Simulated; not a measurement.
Reactions of CH₈GeO₂Si (`O[SiH](O)[CH2][GeH3]`).

Program: an electronic-structure code. Geometries: PBE0-D4/def2-TZVP. ΔE: electronic, gas phase. CBS: MP2 limit from def2 TZ/QZ plus the TZ coupled-cluster correction, frozen cores. This one scheme is used for every species. DFT in def2-TZVPP. def2 core potentials past Kr. For Ga, Ge, Sn outer-core shells are correlated without core-valence functions, which leaves a few kJ/mol of doubt a bond. Scalar relativity is left out up to krypton. Each species was taken in one conformer, which may not be the lowest.

```csv
reaction,B2PLYP (kJ/mol),HF/CBS(def2) (kJ/mol),r2SCAN-D4 (kJ/mol)
`O[SiH](O)[CH2][GeH3]` + `CO[SiH](C)Cl` → `CO[SiH](Cl)[GeH3]` + `CC[SiH](O)O`,53,55,52
`O[SiH](O)[CH2][GeH3]` + `C[SiH3]` → `C[SiH2][CH2][GeH3]` + `O[SiH2]O`,11,11,13
`O[SiH](O)[CH2][GeH3]` + `C=C=[CH][GeH3]` → `O[SiH](O)[GeH3]` + `C=C=C[CH2][GeH3]`,48,57,45
`O[SiH](O)[CH2][GeH3]` + `[Cl][SnH3]` → `[Cl][SnH2][GeH3]` + `C[SiH](O)O`,-61,-58,-62
`O[SiH](O)[CH2][GeH3]` + `CN[SiH2]O` → `C[N]([GeH3])[SiH2]O` + `C[SiH](O)O`,-17,-19,-16
`O[SiH](O)[CH2][GeH3]` + `F[SiH](F)Cl` → `F[Si](F)(Cl)[GeH3]` + `C[SiH](O)O`,-19,-11,-25
`O[SiH](O)[CH2][GeH3]` + NH₃ → `N[CH2][GeH3]` + `O[SiH2]O`,103,95,112
`O[SiH](O)[CH2][GeH3]` + `[NH2][GaH][SiH3]` → `O[SiH2][CH2][GeH3]` + `[NH2][GaH][SiH2]O`,46,42,50
`O[SiH](O)[CH2][GeH3]` + `O[SiH2]S` → `O[SiH2]S[SiH](O)O` + `[CH3][GeH3]`,-65,-59,-72
`O[SiH](O)[CH2][GeH3]` + `O[SiH2]F` → `O[SiH](O)O[SiH2]F` + `[CH3][GeH3]`,-129,-153,-124
```

**Question.** Give the CCSD(T)/CBS values in the same order. (Estimate.)

**Answer.** Computed: 56, 10, 50, -59, -16, -14, 112, 47, -65, -123 kJ/mol.

Largest T1 diagnostic: 0.015, for `[NH2][GaH][SiH3]`.

Wall-clock times of runs on species here (4 to 14 atoms): PBE0-D4/def2-TZVPP single point (27 runs), 0.46 to 13 s each on 2 to 4 threads, plus one NVIDIA H100 GPU for 5 of the runs; PBE0-D4/def2-TZVP vibrational analysis (19 runs), 7.5 s to 4.9 min each on 2 to 4 threads. They ran on various AMD EPYC, Arm Neoverse and Intel Xeon processors (where recorded). Some hosts and some GPUs were shared, and the program was a development build.
